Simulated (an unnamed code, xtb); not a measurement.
**Isomers of C6H7FGe in order of energy**

4 gas-phase structures of C6H7FGe, from a drawn sample of its isomers (lower ones may exist). Each was relaxed with GFN2-xTB:

A. `Fc1ccc[c]([GeH3])c1`, a singlet
B. `C#CC1=C[C@H](F)[GeH2][CH2]1`, a singlet
C. `C#[C][Ge]1([F])[CH2]C=C[CH2]1`, a singlet
D. `CC#[C][GeH]([F])[C]#CC`, a singlet

Task: Make a reasoned guess at their ranking by r2SCAN-D4/def2-SVP single-point energy.

Result: Calculated order at r2SCAN-D4/def2-SVP: A (0.0), C (94.6), D (190.1), B (252.4) kJ/mol.

Energies above the lowest of each column, in kJ/mol; the last columns are at B3LYP-D3(BJ)/def2-SVP geometries and were run for some of them only (a dash: not run or not comparable):

```
structure  GFN2-xTB  HF/STO-3G  r2SCAN-D4/def2-SVP  B3LYP-D3(BJ)/def2-SVP  CCSD(T)/def2-SVP + ΔMP2/def2-TZVPP
        A       0.0        0.0                 0.0                    0.0                                 0.0
        C     123.9      132.9                94.6                   87.0                                15.5
        D     159.7      226.4               190.1                  181.5                               112.5
        B     218.8      223.0               252.4                      –                                   –
```

Every level run on A puts it lowest or level with the lowest. Some further structures that were screened fall inside this span and aren't listed. Flexible structures stand in one conformer each, not always the lowest. A keeps a small imaginary mode. D keeps a small imaginary mode. Frequencies (GFN2-xTB) were run for A, C, D alone. The ΔMP2 step shifts differences by up to 34.3 kJ/mol, which makes them less sure. ΔMP2 is the change of the MP2 energy from the smaller to the larger basis.

Over these structures GFN2-xTB departs from r2SCAN-D4/def2-SVP by 23.3 kJ/mol on average once a common shift is removed. The r2SCAN-D4/def2-SVP energy: about 2.9 s on a shared host (unnamed code, xtb 6.7.1).

Hardware used for the timed runs behind this: 4 threads of Arm Neoverse V1. The machines were shared with other jobs. The unnamed code was a development build.
